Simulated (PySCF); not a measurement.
PySCF input for CHNO, SMILES N=C=O (connectivity only; charge and spin as stated), charge +1, multiplicity 2, r2SCAN/def2-TZVPD. Geometry optimised at ωB97X-D3(BJ)/def2-TZVP. The multiplicity is an assumed one; other spin states were not compared.

```python
import numpy as np
from pyscf import gto, scf, dft, lo
from pyscf.data import radii
from pyscf.prop.polarizability import uks as pol

mol = gto.M(
    atom='''
    N    -0.13405044   -1.18635646    0.00000000
    C     0.02889149    0.07754618    0.00000000
    O     0.01119752    1.20844700    0.00000000
    H     0.67542394   -1.82835785    0.00000000
    ''',
    basis='def2-TZVPD',
    charge=1,
    spin=1,
    max_memory=1600,
    verbose=4,
)
mf = dft.UKS(mol, xc='r2scan').density_fit(auxbasis='def2-universal-jkfit')
mf.grids.level = 4
mf.conv_tol = 1e-10
mf.max_cycle = 100
mf.kernel()
fine, coarse = mf.grids, dft.Grids(mol).set(level=1).build(with_non0tab=True)
for _ in range(3):  # follow internal instabilities
    mf.grids = coarse
    mo, _, stable, _ = mf.stability(return_status=True, nroots=4)
    mf.grids = fine
    if stable:
        break
    mf.kernel(mf.make_rdm1(mo, mf.mo_occ))
mf.analyze()

# [left out here: the lines that compute and print the populations, bond orders and multipoles]
```

Program output:

```
PySCF version 2.14.0

[INPUT] verbose = 4
[INPUT] num. atoms = 4
[INPUT] num. electrons = 21
[INPUT] charge = 1
[INPUT] spin (= nelec alpha-beta = 2S) = 1
[INPUT] symmetry False subgroup None
[INPUT] Mole.unit = angstrom
[INPUT] Symbol           X                Y                Z      unit          X                Y                Z       unit  Magmom
[INPUT]  1 N     -0.134050440000  -1.186356460000   0.000000000000 AA   -0.253318618477  -2.241888795509   0.000000000000 Bohr   0.0
[INPUT]  2 C      0.028891490000   0.077546180000   0.000000000000 AA    0.054597003431   0.146541042206   0.000000000000 Bohr   0.0
[INPUT]  3 O      0.011197520000   1.208447000000   0.000000000000 AA    0.021160246074   2.283633866052   0.000000000000 Bohr   0.0
[INPUT]  4 H      0.675423940000  -1.828357850000   0.000000000000 AA    1.276366264575  -3.455095594199   0.000000000000 Bohr   0.0

nuclear repulsion = 58.7744830043496
number of shells = 45
number of NR pGTOs = 170
number of NR cGTOs = 123
basis = def2-TZVPD
ecp = {}


[settings echo left out]
init E= -169.066773087609
  alpha nocc = 11  HOMO = -0.324932998064444  LUMO = -0.0546237635105271
  beta  nocc = 10  HOMO = -0.362793640819337  LUMO = -0.324932998064451

WARN: HOMO -0.324932998064444 >= LUMO -0.324932998064451

cycle= 1 E= -168.134178714078  delta_E= 0.933  |g|= 0.51  |ddm|= 1.25
  alpha nocc = 11  HOMO = -0.65616664921557  LUMO = -0.343321382267039
  beta  nocc = 10  HOMO = -0.646916417264645  LUMO = -0.58656594659136
  HOMO = -0.646916417265  LUMO = -0.586565946591  gap/eV = 1.64222
cycle= 2 E= -167.019366339396  delta_E= 1.11  |g|= 1.68  |ddm|= 1.08
  alpha nocc = 11  HOMO = -0.654925855267833  LUMO = -0.363663145352749
  beta  nocc = 10  HOMO = -0.638727334287154  LUMO = -0.574929262197635
  HOMO = -0.638727334287  LUMO = -0.574929262198  gap/eV = 1.73603
cycle= 3 E= -168.237344252302  delta_E= -1.22  |g|= 0.155  |ddm|= 0.843
  alpha nocc = 11  HOMO = -0.660753684449975  LUMO = -0.336524599676384
  beta  nocc = 10  HOMO = -0.6454178323816  LUMO = -0.566612268782368
  HOMO = -0.645417832382  LUMO = -0.566612268782  gap/eV = 2.14441
cycle= 4 E= -168.242796931571  delta_E= -0.00545  |g|= 0.122  |ddm|= 0.163
  alpha nocc = 11  HOMO = -0.646305819765748  LUMO = -0.33764873098859
  beta  nocc = 10  HOMO = -0.629337849815105  LUMO = -0.549605706871265
  HOMO = -0.629337849815  LUMO = -0.549605706871  gap/eV = 2.16962
cycle= 5 E= -168.24974514311  delta_E= -0.00695  |g|= 0.0232  |ddm|= 0.0802
  alpha nocc = 11  HOMO = -0.651251566154885  LUMO = -0.342033875981119
  beta  nocc = 10  HOMO = -0.633456599355693  LUMO = -0.553031051726915
  HOMO = -0.633456599356  LUMO = -0.553031051727  gap/eV = 2.18849
cycle= 6 E= -168.249983410462  delta_E= -0.000238  |g|= 0.00781  |ddm|= 0.0148
  alpha nocc = 11  HOMO = -0.650011165490021  LUMO = -0.341298499421832
  beta  nocc = 10  HOMO = -0.631346779888222  LUMO = -0.550081497371007
  HOMO = -0.631346779888  LUMO = -0.550081497371  gap/eV = 2.21134
cycle= 7 E= -168.250044309665  delta_E= -6.09e-05  |g|= 0.00266  |ddm|= 0.00938
  alpha nocc = 11  HOMO = -0.650521364503785  LUMO = -0.341795437248351
  beta  nocc = 10  HOMO = -0.631495216504728  LUMO = -0.55001334963778
  HOMO = -0.631495216505  LUMO = -0.550013349638  gap/eV = 2.21723
cycle= 8 E= -168.250052401047  delta_E= -8.09e-06  |g|= 0.00099  |ddm|= 0.00383
  alpha nocc = 11  HOMO = -0.650536526863608  LUMO = -0.341834714359866
  beta  nocc = 10  HOMO = -0.631366726505235  LUMO = -0.549949656603939
  HOMO = -0.631366726505  LUMO = -0.549949656604  gap/eV = 2.21547
cycle= 9 E= -168.250053382819  delta_E= -9.82e-07  |g|= 0.000441  |ddm|= 0.00149
  alpha nocc = 11  HOMO = -0.650539771146587  LUMO = -0.341854137168088
  beta  nocc = 10  HOMO = -0.631334190899359  LUMO = -0.549943564632667
  HOMO = -0.631334190899  LUMO = -0.549943564633  gap/eV = 2.21475
cycle= 10 E= -168.250053516541  delta_E= -1.34e-07  |g|= 7.09e-05  |ddm|= 0.00049
  alpha nocc = 11  HOMO = -0.650539553612838  LUMO = -0.341860513744109
  beta  nocc = 10  HOMO = -0.631328276238818  LUMO = -0.549945551831897
  HOMO = -0.631328276239  LUMO = -0.549945551832  gap/eV = 2.21454
cycle= 11 E= -168.250053519447  delta_E= -2.91e-09  |g|= 5.87e-05  |ddm|= 0.000115
  alpha nocc = 11  HOMO = -0.650541146232857  LUMO = -0.341861141598638
  beta  nocc = 10  HOMO = -0.631332032626833  LUMO = -0.54994898758433
  HOMO = -0.631332032627  LUMO = -0.549948987584  gap/eV = 2.21455
cycle= 12 E= -168.250053520791  delta_E= -1.34e-09  |g|= 2.01e-05  |ddm|= 4.38e-05
  alpha nocc = 11  HOMO = -0.650541854934374  LUMO = -0.341860618912627
  beta  nocc = 10  HOMO = -0.631331237555163  LUMO = -0.549947464291222
  HOMO = -0.631331237555  LUMO = -0.549947464291  gap/eV = 2.21457
cycle= 13 E= -168.250053521034  delta_E= -2.44e-10  |g|= 9e-06  |ddm|= 2.41e-05
  alpha nocc = 11  HOMO = -0.650541612586245  LUMO = -0.341861802270273
  beta  nocc = 10  HOMO = -0.631330897115927  LUMO = -0.549947291108438
[...]
spin_pop of  2 O 3px       0.00013
spin_pop of  2 O 3py       0.00024
spin_pop of  2 O 3pz       0.00092
spin_pop of  2 O 4px      -0.00004
spin_pop of  2 O 4py      -0.00002
spin_pop of  2 O 4pz       0.00004
spin_pop of  2 O 5px      -0.00000
spin_pop of  2 O 5py      -0.00001
spin_pop of  2 O 5pz      -0.00000
spin_pop of  2 O 3dxy      0.00006
spin_pop of  2 O 3dyz      0.00108
spin_pop of  2 O 3dz^2     0.00008
spin_pop of  2 O 3dxz      0.00000
spin_pop of  2 O 3dx2-y2    0.00004
spin_pop of  2 O 4dxy      0.00000
spin_pop of  2 O 4dyz      0.00012
spin_pop of  2 O 4dz^2     0.00006
spin_pop of  2 O 4dxz      0.00000
spin_pop of  2 O 4dx2-y2   -0.00003
spin_pop of  2 O 5dxy     -0.00003
spin_pop of  2 O 5dyz     -0.00002
spin_pop of  2 O 5dz^2     0.00001
spin_pop of  2 O 5dxz     -0.00000
spin_pop of  2 O 5dx2-y2   -0.00000
spin_pop of  2 O 4f-3     -0.00000
spin_pop of  2 O 4f-2      0.00000
spin_pop of  2 O 4f-1     -0.00006
spin_pop of  2 O 4f+0     -0.00004
spin_pop of  2 O 4f+1     -0.00002
spin_pop of  2 O 4f+2      0.00004
spin_pop of  2 O 4f+3     -0.00000
spin_pop of  3 H 1s       -0.02392
spin_pop of  3 H 2s       -0.00051
spin_pop of  3 H 3s       -0.00002
spin_pop of  3 H 2px      -0.00022
spin_pop of  3 H 2py       0.00002
spin_pop of  3 H 2pz       0.00024
spin_pop of  3 H 3px      -0.00001
spin_pop of  3 H 3py      -0.00003
spin_pop of  3 H 3pz       0.00015
 ** Mulliken Spin Density (per atom)  **
spin density of  0 N =      0.82961
spin density of  1 C =     -0.13825
spin density of  2 O =      0.33294
spin density of  3 H =     -0.02431
 ** Mulliken pop alpha/beta on meta-lowdin orthogonal AOs **
 ** Mulliken pop       alpha | beta **
pop of  0 N 1s        0.99995 | 0.99997
pop of  0 N 2s        0.72982 | 0.69351
pop of  0 N 3s        0.00266 | 0.00294
pop of  0 N 4s        0.00105 | 0.00107
pop of  0 N 5s        0.00055 | 0.00057
pop of  0 N 6s        0.00010 | 0.00011
pop of  0 N 2px       0.74779 | 0.73207
pop of  0 N 2py       0.59687 | 0.58295
pop of  0 N 2pz       0.83010 | 0.06830
pop of  0 N 3px       0.00142 | 0.00163
pop of  0 N 3py       0.00310 | 0.00311
pop of  0 N 3pz       0.00146 | 0.00119
pop of  0 N 4px       0.00069 | 0.00065
pop of  0 N 4py       0.00075 | 0.00075
pop of  0 N 4pz       0.00034 | 0.00014
pop of  0 N 3dxy      0.00188 | 0.00174
pop of  0 N 3dyz      0.00124 | 0.00002
pop of  0 N 3dz^2     0.00175 | 0.00283
pop of  0 N 3dxz      0.00123 | 0.00004
pop of  0 N 3dx2-y2    0.00329 | 0.00292
pop of  0 N 4dxy      0.00025 | 0.00026
pop of  0 N 4dyz      0.00017 | 0.00021
pop of  0 N 4dz^2     0.00029 | 0.00020
pop of  0 N 4dxz      0.00014 | 0.00000
pop of  0 N 4dx2-y2    0.00033 | 0.00028
pop of  0 N 5dxy      0.00039 | 0.00045
pop of  0 N 5dyz      0.00045 | 0.00034
pop of  0 N 5dz^2     0.00020 | 0.00020
pop of  0 N 5dxz      0.00000 | 0.00000
pop of  0 N 5dx2-y2    0.00034 | 0.00034
pop of  0 N 4f-3      0.00042 | 0.00036
pop of  0 N 4f-2      0.00001 | 0.00000
pop of  0 N 4f-1      0.00008 | 0.00026
pop of  0 N 4f+0      0.00003 | 0.00004
pop of  0 N 4f+1      0.00007 | 0.00024
pop of  0 N 4f+2      0.00008 | 0.00001
pop of  0 N 4f+3      0.00024 | 0.00023
pop of  1 C 1s        0.99996 | 0.99995
pop of  1 C 2s        0.39508 | 0.41600
pop of  1 C 3s        0.00680 | 0.00691
pop of  1 C 4s        0.00111 | 0.00109
pop of  1 C 5s        0.00048 | 0.00045
pop of  1 C 6s        0.00005 | 0.00005
pop of  1 C 2px       0.37282 | 0.40105
pop of  1 C 2py       0.44739 | 0.45938
pop of  1 C 2pz       0.35874 | 0.43923
pop of  1 C 3px       0.00550 | 0.00555
pop of  1 C 3py       0.00677 | 0.00711
pop of  1 C 3pz       0.00548 | 0.00484
pop of  1 C 4px       0.00030 | 0.00030
pop of  1 C 4py       0.00149 | 0.00150
pop of  1 C 4pz       0.00035 | 0.00036
pop of  1 C 3dxy      0.00211 | 0.00239
pop of  1 C 3dyz      0.00244 | 0.00018
pop of  1 C 3dz^2     0.00038 | 0.00035
pop of  1 C 3dxz      0.00000 | 0.00001
pop of  1 C 3dx2-y2    0.00113 | 0.00107
pop of  1 C 4dxy      0.00110 | 0.00104
pop of  1 C 4dyz      0.00103 | 0.00047
pop of  1 C 4dz^2     0.00004 | 0.00003
pop of  1 C 4dxz      0.00003 | 0.00000
pop of  1 C 4dx2-y2    0.00007 | 0.00010
pop of  1 C 5dxy      0.00041 | 0.00037
pop of  1 C 5dyz      0.00043 | 0.00019
pop of  1 C 5dz^2     0.00025 | 0.00022
pop of  1 C 5dxz      0.00001 | 0.00000
pop of  1 C 5dx2-y2    0.00070 | 0.00067
pop of  1 C 4f-3      0.00173 | 0.00165
pop of  1 C 4f-2      0.00000 | 0.00000
pop of  1 C 4f-1      0.00095 | 0.00110
pop of  1 C 4f+0      0.00040 | 0.00033
pop of  1 C 4f+1      0.00006 | 0.00006
pop of  1 C 4f+2      0.00071 | 0.00058
pop of  1 C 4f+3      0.00094 | 0.00091
pop of  2 O 1s        0.99997 | 0.99998
pop of  2 O 2s        0.83152 | 0.82565
pop of  2 O 3s        0.00373 | 0.00387
pop of  2 O 4s        0.00034 | 0.00034
pop of  2 O 5s        0.00041 | 0.00043
pop of  2 O 6s        0.00015 | 0.00016
pop of  2 O 2px       0.74404 | 0.73300
pop of  2 O 2py       0.75314 | 0.74858
pop of  2 O 2pz       0.78558 | 0.47649
pop of  2 O 3px       0.00480 | 0.00467
pop of  2 O 3py       0.00221 | 0.00197
pop of  2 O 3pz       0.00532 | 0.00440
pop of  2 O 4px       0.00023 | 0.00027
pop of  2 O 4py       0.00068 | 0.00070
pop of  2 O 4pz       0.00019 | 0.00016
pop of  2 O 5px       0.00001 | 0.00001
pop of  2 O 5py       0.00014 | 0.00015
pop of  2 O 5pz       0.00000 | 0.00000
pop of  2 O 3dxy      0.00258 | 0.00252
pop of  2 O 3dyz      0.00271 | 0.00163
pop of  2 O 3dz^2     0.00192 | 0.00184
pop of  2 O 3dxz      0.00000 | 0.00000
pop of  2 O 3dx2-y2    0.00560 | 0.00555
pop of  2 O 4dxy      0.00010 | 0.00009
pop of  2 O 4dyz      0.00012 | 0.00000
pop of  2 O 4dz^2     0.00037 | 0.00031
pop of  2 O 4dxz      0.00000 | 0.00000
pop of  2 O 4dx2-y2    0.00100 | 0.00103
pop of  2 O 5dxy      0.00025 | 0.00028
pop of  2 O 5dyz      0.00018 | 0.00021
pop of  2 O 5dz^2     0.00009 | 0.00008
pop of  2 O 5dxz      0.00000 | 0.00000
pop of  2 O 5dx2-y2    0.00024 | 0.00024
pop of  2 O 4f-3      0.00034 | 0.00034
pop of  2 O 4f-2      0.00000 | 0.00000
pop of  2 O 4f-1      0.00016 | 0.00022
pop of  2 O 4f+0      0.00004 | 0.00007
pop of  2 O 4f+1      0.00000 | 0.00002
pop of  2 O 4f+2      0.00012 | 0.00008
pop of  2 O 4f+3      0.00018 | 0.00018
pop of  3 H 1s        0.29413 | 0.31805
pop of  3 H 2s        0.00441 | 0.00492
pop of  3 H 3s        0.00287 | 0.00289
pop of  3 H 2px       0.00038 | 0.00060
pop of  3 H 2py       0.00121 | 0.00118
pop of  3 H 2pz       0.00028 | 0.00004
pop of  3 H 3px       0.00031 | 0.00033
pop of  3 H 3py       0.00058 | 0.00061
pop of  3 H 3pz       0.00058 | 0.00043
In total            11.00000 | 10.00000
 [note: PySCF takes these on meta-Lowdin orbitals]
 ** Mulliken atomic charges   ( Nelec_alpha | Nelec_beta ) **
charge of  0N =     -0.02948  (     3.92954      3.09993 )
charge of  1C =      0.62726  (     2.61725      2.75549 )
charge of  2O =      0.03603  (     4.14846      3.81551 )
charge of  3H =      0.36619  (     0.30475      0.32906 )

WARN: System has nonzero charge 1; the dipole moment is origin-dependent.
Location of origin: [0. 0. 0.]

Dipole moment(X, Y, Z, Debye):  1.44279, -2.63114,  0.00000
Mulliken charges [-0.0704  0.6785  0.0383  0.3535] spin [ 0.8473 -0.1458  0.3336 -0.0351]
lowdin charges [ 0.4496 -0.0853  0.4502  0.1856] spin [0.6644 0.0705 0.2558 0.0093]
meta_lowdin charges [-0.0295  0.6273  0.036   0.3662] spin [ 0.8296 -0.1382  0.3329 -0.0243]
bond order N1-C2: Mayer 1.513, Wiberg (Lowdin) 2.185
bond order N1-O3: Mayer 0.272, Wiberg (Lowdin) 0.557
bond order C2-O3: Mayer 2.160, Wiberg (Lowdin) 3.083
bond order N1-H4: Mayer 0.824, Wiberg (Lowdin) 0.933
bond order C2-H4: Mayer 0.036, Wiberg (Lowdin) 0.232
dipole / D [ 1.4428 -2.6311  0.    ] traceless quadrupole (Buckingham) / D A [[-2.8579 -4.3019 -0.    ]
 [-4.3019  5.8996  0.    ]
 [-0.      0.     -3.0416]]
ESP charges [-0.0917  0.6352  0.042   0.4146]
Isotropic polarizability 17.9367295917
Polarizability anisotropy 16.5326026696
```

Self-consistency was reached.
